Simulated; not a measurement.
## Molecular dynamics of H7N3Si

Input:

```yaml
crystal:
  periodic: [false, false, false]
  atoms:
    - { symbol: Si, position_ang: [-0.271484, 0.050818, 0.3664] }
    - { symbol: H, position_ang: [0.884023, -0.230284, 1.552522] }
    - { symbol: "N", position_ang: [1.646427, 0.040649, 0.400937] }
    - { symbol: H, position_ang: [2.188069, -0.658348, -0.129156] }
    - { symbol: H, position_ang: [2.188883, 0.894953, 0.578381] }
    - { symbol: "N", position_ang: [-0.632887, 1.29257, -0.859457] }
    - { symbol: H, position_ang: [-1.636978, 1.43218, -1.020119] }
    - { symbol: H, position_ang: [-0.227812, 2.213968, -0.665114] }
    - { symbol: "N", position_ang: [-0.622726, -1.450579, -0.459805] }
    - { symbol: H, position_ang: [-1.188783, -2.158754, 0.004158] }
    - { symbol: H, position_ang: [-0.79203, -1.427173, -1.468447] }
basis:
  gaussian: { orbitals: "6-31G*" }
hamiltonian:
  xc: pbe
  dispersion: d4
md:
  timestep: 0.5
  n_steps: 200
  ensemble: nve
  temperature: 100.0
  initial_velocities: maxwell_boltzmann
  seed: 2192
```

Launched with:

```bash
$ dft run input.yaml --threads 1 --pin off --max-ram 2048MiB --backend cpu --events-out ev --progress --plain --runs-dir out
```

It starts at the highest image of a converged band. Of that band: Beside the main top the profile has a ripple of under 15 meV (maxima at images 2, 5), which may be a very shallow well or noise. Neighbouring images differ by up to 2.2 eV, so the band resolves the path poorly. A vibrational analysis at the climbing image gives one clearly imaginary mode, 1366i cm⁻¹: a first-order saddle point.

Output, in part (step lines, the closing report, with atoms numbered from 0):

```
md step     0: t =     0.00 fs  T =   100.0 K  F+E_penalty+E_count = -12450.70659012 eV  E_kin = 0.116334 eV  conserved = -12450.59025612 eV  (28 SCF iters)
md step     1: t =     0.50 fs  T =    97.9 K  F+E_penalty+E_count = -12450.70413379 eV  E_kin = 0.113915 eV  conserved = -12450.59021872 eV  (33 SCF iters)
md step     2: t =     1.00 fs  T =    92.3 K  F+E_penalty+E_count = -12450.69750436 eV  E_kin = 0.107404 eV  conserved = -12450.59010030 eV  (33 SCF iters)
md step     3: t =     1.50 fs  T =    84.8 K  F+E_penalty+E_count = -12450.68857762 eV  E_kin = 0.098633 eV  conserved = -12450.58994436 eV  (33 SCF iters)
md step     4: t =     2.00 fs  T =    77.3 K  F+E_penalty+E_count = -12450.67979674 eV  E_kin = 0.089984 eV  conserved = -12450.58981318 eV  (33 SCF iters)
md step     5: t =     2.50 fs  T =    71.7 K  F+E_penalty+E_count = -12450.67321245 eV  E_kin = 0.083456 eV  conserved = -12450.58975650 eV  (32 SCF iters)
md step     6: t =     3.00 fs  T =    68.7 K  F+E_penalty+E_count = -12450.66972853 eV  E_kin = 0.079946 eV  conserved = -12450.58978257 eV  (32 SCF iters)
md step     7: t =     3.50 fs  T =    68.0 K  F+E_penalty+E_count = -12450.66897243 eV  E_kin = 0.079117 eV  conserved = -12450.58985516 eV  (32 SCF iters)
[... lines left out ...]
Total energy: -12451.50411616 eV, -457.5843363364 hartree
Atom 0 at    -1.143815     0.022452     0.355732 Å, force     0.283346     1.275077     0.125987 eV/Å
Atom 1 at     3.460163    -0.414791    -0.087727 Å, force     0.412748     0.350118    -0.321739 eV/Å
Atom 2 at     2.650644     0.152783     0.164590 Å, force    -0.800495     0.230269    -0.262408 eV/Å
Atom 3 at     1.858101    -0.564388     0.142416 Å, force     0.635477     1.766831    -0.469036 eV/Å
Atom 4 at     2.573633     1.031749    -0.475342 Å, force    -0.201332    -2.410167     1.082979 eV/Å
Atom 5 at    -0.291643     1.299001    -0.597825 Å, force    -0.803021    -0.806974     0.955888 eV/Å
Atom 6 at     0.515888     1.201917    -1.212299 Å, force     0.086951    -0.055914    -0.106089 eV/Å
Atom 7 at    -0.256869     2.168950    -0.049842 Å, force     0.034057    -0.092308    -0.405548 eV/Å
Atom 8 at    -0.609010    -1.474213    -0.334955 Å, force     0.114473    -0.162735    -0.451328 eV/Å
Atom 9 at    -1.004186    -2.338159     0.063765 Å, force     0.159797     0.265801    -0.443174 eV/Å
Atom 10 at    -0.313279    -1.547543    -1.317754 Å, force     0.077999    -0.359999     0.294469 eV/Å
Dipole moment:     0.232682    -0.288136    -0.596405 e Å
```

The steps, from the saved trajectory:

```
time (fs)  T (K)  potential energy less start (eV)  conserved less start (meV/atom)
        0    100                             0.000                             0.00
        3     69                             0.037                             0.04
        6     82                             0.021                             0.06
        9    281                            -0.211                             0.03
       12    430                            -0.384                             0.01
       15    714                            -0.718                            -0.34
       18    571                            -0.547                             0.13
       21   1006                            -1.059                            -0.42
       24    881                            -0.910                            -0.10
       27    731                            -0.733                             0.09
       30    872                            -0.899                            -0.11
       33    835                            -0.852                             0.25
       36    828                            -0.847                            -0.08
       39    727                            -0.728                             0.06
       42    878                            -0.906                            -0.10
       45    980                            -1.027                            -0.32
       48    746                            -0.750                             0.08
       51    944                            -0.985                            -0.28
       54    964                            -1.008                            -0.29
       57    764                            -0.772                             0.00
       60    830                            -0.850                            -0.07
       63    831                            -0.850                             0.05
       66    732                            -0.736                            -0.09
       69    557                            -0.530                             0.07
       72    698                            -0.697                            -0.04
       75    730                            -0.734                            -0.10
       78    604                            -0.585                             0.07
       81    797                            -0.813                            -0.20
       84    804                            -0.820                            -0.13
       87    656                            -0.647                            -0.02
       90    699                            -0.698                            -0.07
       93    852                            -0.877                            -0.19
       96    800                            -0.815                            -0.13
       99    727                            -0.729                             0.03
```

The run went to its last step. The conserved energy stayed within 0.49 meV per atom of its start (net change -0.067 meV per atom), so the integration is sound. The kinetic energy rose, since the run started high on the potential surface and went downhill. It ends in pieces (H3N + H4N2Si), so much of that is their flight and rotation, not heat. A run of 0.1 ps of so small a system gives no equilibrium averages. The orbitals stay closed-shell, which can raise the energy where a bond breaks towards radicals; this wasn't checked here.

Between its relaxed ends the band would form H2–N3 and break Si1–H2, Si1–N3. These pairs go: H2–N3 1.41 → 1.02 Å, Si1–H2 1.68 → 4.65 Å, Si1–N3 1.92 → 3.80 Å. In the last frame they stand as after the step (other bonds may differ from the relaxed reactants and products). It ends as H3N + H4N2Si. Pairs count as bonded within 1.25 times the sum of covalent radii (0.12 Å more for H–H).

Last frame:

```xyz
11
Properties=species:S:1:pos:R:3
Si -1.144 0.022 0.356
H 3.460 -0.415 -0.088
N 2.651 0.153 0.165
H 1.858 -0.564 0.142
H 2.574 1.032 -0.475
N -0.292 1.299 -0.598
H 0.516 1.202 -1.212
H -0.257 2.169 -0.050
N -0.609 -1.474 -0.335
H -1.004 -2.338 0.064
H -0.313 -1.548 -1.318
```

Run time: 8.5 min on 1 thread of Arm Neoverse V1, on a shared host, peak memory 0.11 GiB.
